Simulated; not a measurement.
Pu II, configuration [Xe] 4f14 5d10 5f6 6s1 6p6 7s2 (not the ground configuration). Calculated with a radial shooting solver on a logarithmic mesh with Libxc functionals: Dirac Kohn-Sham, LDA (Slater exchange, VWN5 correlation), spin-unpolarised, spherical densities, finite nucleus; open shells fill j = l - 1/2 first; Fermi nuclear charge, rms radius 5.8948 fm.

Normalised radial functions P(r) = r R(r) (large component), r in bohr:

r	5d3/2	5f5/2	7s1/2
0.003027	0.0009	0.0000	0.0454
0.004168	0.0020	0.0000	0.0489
0.005694	0.0041	0.0000	0.0487
0.007842	0.0086	0.0001	0.0422
0.01071	0.0178	0.0002	0.0269
0.01475	0.0371	0.0006	0.0005
0.02032	0.0747	0.0019	-0.0339
0.02776	0.1405	0.0053	-0.0644
0.03822	0.2480	0.0145	-0.0720
0.05222	0.3840	0.0365	-0.0358
0.07191	0.4980	0.0855	0.0418
0.09825	0.4631	0.1743	0.1012
0.1353	0.1464	0.3081	0.0605
0.1848	-0.3766	0.4338	-0.0744
0.2545	-0.7202	0.4448	-0.1396
0.3477	-0.4000	0.2286	0.0075
0.4789	0.5050	-0.2146	0.1952
0.6542	1.2063	-0.6718	0.0995
0.901	1.1645	-0.9160	-0.2136
1.231	0.6503	-0.8601	-0.2999
1.695	0.2101	-0.6201	0.0207
2.316	0.0388	-0.3620	0.4477
3.189	0.0032	-0.1662	0.6269
4.357	0.0001	-0.0595	0.4762
6	0.0000	-0.0139	0.2061
8.197	0.0000	-0.0019	0.0482
11.29	0.0000	-0.0001	0.0048

5d3/2: eigenvalue -121.79 eV, 2 radial nodes at r = 0.149, 0.406 bohr, <r> = 0.828 bohr, 90 % of the charge inside 1.21 bohr. 5f5/2: eigenvalue -12.854 eV, 1 radial node at r = 0.416 bohr, <r> = 1.33 bohr, 90 % of the charge inside 2.14 bohr. 7s1/2: eigenvalue -10.466 eV, 6 radial nodes at r = 0.0148, 0.0613, 0.157, 0.344, 0.728, 1.67 bohr, <r> = 3.56 bohr, 90 % of the charge inside 5.10 bohr.

The calculation behind this took 0.22 s on one thread of Intel Xeon Platinum 8488C. The host was shared, so the time is rough.
